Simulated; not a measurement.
Reactions of `CC(C)O[SiH3]`.

Program: an electronic-structure code. Geometries: PBE0-D4/def2-TZVP. ΔE: electronic, gas phase. CCSD(T)/CBS is the MP2 limit (def2-TZVPP, def2-QZVPP) plus CCSD(T) − MP2 in def2-TZVPP, frozen cores. This one scheme is used for every species. DFT in def2-TZVPP. B3LYP here is the variant with VWN-RPA as its local correlation; programs differ in this. def2 core potentials past Kr. For Ga, Se, Sn outer-core shells are correlated without core-valence functions, which leaves a few kJ/mol of doubt a bond. Scalar relativity is left out up to krypton. One conformer a species, not always the lowest.

| reaction | ωB97M-V (kJ/mol) | B2PLYP (kJ/mol) | B3LYP-D4 (kJ/mol) | PBE-D4 (kJ/mol) |
| --- | --- | --- | --- | --- |
| `CC(C)O[SiH3]` + `[NH2][GaH][CH2]F` → `C[NH][GaH][CH2]F` + `CCO[SiH3]` | 53 | 48 | 47 | 46 |
| `CC(C)O[SiH3]` + `CCS` → `CCSC(C)C` + `O[SiH3]` | -24 | -22 | -21 | -27 |
| `CC(C)O[SiH3]` + BH₃ → `BC(C)O[SiH3]` + CH₄ | -33 | -32 | -34 | -40 |
| `CC(C)O[SiH3]` + `C[O][SnH2][SeH]` → `C[O][SnH2][Se]C` + `CCO[SiH3]` | 25 | 20 | 20 | 19 |
| `CC(C)O[SiH3]` + `FB[SeH]` → `C[Se]BF` + `CCO[SiH3]` | 18 | 13 | 15 | 13 |
| `CC(C)O[SiH3]` + H₂S → `CC(C)S` + `O[SiH3]` | -21 | -22 | -18 | -24 |
| `CC(C)O[SiH3]` + `OC(O)[SeH]` → `COC(O)[SeH]` + `CCO[SiH3]` | 54 | 50 | 51 | 56 |

(1) Give the CCSD(T)/CBS values in the same order. (Best estimate.)

Largest T1 diagnostic: 0.014, for `C[NH][GaH][CH2]F`.

## Answers

(1) The program gave: 54, -30, -29, 23, 18, -25, 56 kJ/mol.

Wall-clock times of runs on species here (3 to 18 atoms): PBE-D4/def2-TZVPP single point (18 runs), 0.2 to 9 s each on 2 to 4 threads, plus one NVIDIA H100 GPU for 2 of the runs; PBE0-D4/def2-TZVP vibrational analysis (15 runs), 1.7 s to 7.6 min each on 2 to 4 threads. They ran on various AMD EPYC, Arm Neoverse and Intel Xeon processors (where recorded). Some hosts and some GPUs were shared with other jobs. The program was a development build.
